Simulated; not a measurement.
The same redistribution along the group B, Al, In.

Computed with an electronic-structure code on PBE0-D4/def2-TZVP structures; ΔE is electronic, products minus reactants. CCSD(T)/CBS is the MP2 limit (def2-TZVPP, def2-QZVPP) plus CCSD(T) − MP2 in def2-TZVPP, frozen cores. Functionals use def2-TZVPP. Elements past krypton have def2 core potentials. For Br, In outer-core shells are correlated without core-valence functions, which leaves a few kJ/mol of doubt a bond. Scalar relativity is left out up to krypton. One conformer a species, not always the lowest.

```
                                                                     reaction  CCSD(T)/CBS(def2) (kJ/mol)
                          `CB(C)O` + `C=N[SiH2]Br` → `CB(O)Br` + `C=N[SiH2]C`                           ?
`[CH3][Al]([CH3])[OH]` + `C=N[SiH2]Br` → `[CH3][Al]([OH])[Br]` + `C=N[SiH2]C`                         -80
`[CH3][In]([CH3])[OH]` + `C=N[SiH2]Br` → `[CH3][In]([OH])[Br]` + `C=N[SiH2]C`                         -71
```

(1) Fill in the missing values. (Estimate.)

Largest T1 diagnostic: 0.014, for `[CH3][In]([CH3])[OH]`.

Answers

(1) Computed: `CB(C)O` + `C=N[SiH2]Br` → `CB(O)Br` + `C=N[SiH2]C`: +6.4 kJ/mol.

Wall times of runs on species here: PBE0-D4/def2-TZVP vibrational analysis (8 runs), 72 s to 4.7 min each. They ran on 2 to 4 threads of AMD EPYC 7R13 or Arm Neoverse V2 (where recorded), plus one NVIDIA H100 GPU for one of the runs. Some shared hosts and GPUs; development build.
